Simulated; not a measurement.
Removal energies from the californium ion Cf9+, [Hg] 5f4 6p5, by Delta-SCF beside the eigenvalue of the level emptied. Method: scalar-relativistic Kohn-Sham, PBE, spin-polarised, spherical densities, finite nucleus; Fermi nuclear charge, rms radius of each element as measured or else 0.836 A^(1/3) + 0.57 fm; computed with a radial shooting solver on a logarithmic mesh with Libxc functionals. Open shells are filled with parallel spins first.

removed from         final configuration  Delta-SCF (eV)  -eigenvalue (eV)
6p                          [Hg] 5f4 6p4          151.20            143.72
5f                          [Hg] 5f3 6p5          154.64            143.90
6s            [Xe] 4f14 5d10 5f4 6s1 6p5          193.32            184.73
5d             [Xe] 4f14 5d9 5f4 6s2 6p5          283.48            271.42

Timing: 5 timed runs behind this took 0.4 to 0.41 s of wall time each (median 0.41 s), on one thread (processor not recorded).
